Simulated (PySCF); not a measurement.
The PySCF input:
```python
from pyscf import gto, scf, dft

mol = gto.Mole()
mol.atom = '''
    C    -1.173721    0.034681    0.008561
    C     0.180106   -0.005322   -0.001314
    N     1.342186   -0.039659   -0.009789
    H    -1.689225    0.977460    0.039575
    H    -1.744385   -0.876005   -0.014531
'''
mol.basis = '6-31g'
mol.charge = 1
mol.spin = 2
mol.verbose = 5
mol.build()

mf = dft.UKS(mol)
mf.xc = 'b3lyp'
mf.kernel()
```

What does this run give for the number of basis functions, nuclear repulsion energy, <S^2>, Mulliken (on the basis functions themselves) charges in atom order, HOMO energy, total energy?


```
Property                                                                                                   Value
------------------------------------------------------------------  --------------------------------------------
number of basis functions                                                                                     31
nuclear repulsion energy                                                                              53.5271 Eh
<S^2>                                                                                                      2.017
Mulliken (on the basis functions themselves) charges in atom order  C1 -0.15, C2 0.41, N3 0.03, H4 0.35, H5 0.35
HOMO energy                                                                                            -15.23 eV
total energy                                                                                        -131.5939 Eh
```

These values belong to the state on which the SCF converged, which isn't shown to be the lowest.
